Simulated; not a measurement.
A structure relaxed at PBE-D4/def2-SVP, charge 0, doublet:

| atom | x (Å) | y (Å) | z (Å) |
| --- | --- | --- | --- |
| B1 | -0.719 | -0.593 | 3.195 |
| C2 | -0.415 | -0.342 | 1.858 |
| C3 | 0.423 | 0.349 | -1.885 |
| C4 | -0.135 | -0.112 | 0.612 |
| C5 | 0.703 | 0.580 | -3.149 |
| C6 | 0.143 | 0.118 | -0.631 |

Task: Give its formula and point group.

Result: the cluster BC₅. Point group C∞v (tolerance 0.1 Å).

Task: Summarise the bond lengths by kind (pairs closer than 1.2 times the sum of covalent radii, bridged metal pairs left out).

Result: 4 × C–C 1.29 to 1.31 Å; 1 × B–C 1.39 Å.

The charge 0 doublet is spin-contaminated (final ⟨S²⟩ up to 1.76, 0.75 for a pure state). The relaxation made no stability test and no search for a lower SCF solution. Another isomer (doublet) lies 1.02 eV lower at PBE0-D4/def2-TZVP; other spin states weren't run for this one.

Cost: the PBE-D4/def2-SVP relaxation behind this (6 atoms in its input) took 7 s on 4 threads of Intel Xeon Platinum 8488C. The host was shared with other jobs. The program was a development build.
